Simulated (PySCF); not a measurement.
PySCF was given this input:
```python
from pyscf import gto, scf, dft

mol = gto.M(
    atom='''
Ge   -0.00000000   -0.00000000   -0.33477338
O     0.00000000    0.00000000    1.33909353
''',
    basis='cc-pvtz',
    spin=2,
    verbose=3,
)

mf = dft.UKS(mol)
mf.xc = 'b97m_v'
mf.kernel()
```

Q: What HOMO energy does B97M-V/cc-pVTZ (PySCF) give?

A: -3.84 eV

Q: Estimate the total energy that B97M-V/cc-pVTZ returns for this input.

A: -2151.743284 Ha

Q: What dipole moment does B97M-V/cc-pVTZ give?

A: 2.32 D

These values belong to the triplet set by `spin=2`, an excited state: the ground state of GeO is a closed-shell singlet. The triplet on which the SCF converged isn't shown to be the lowest one.
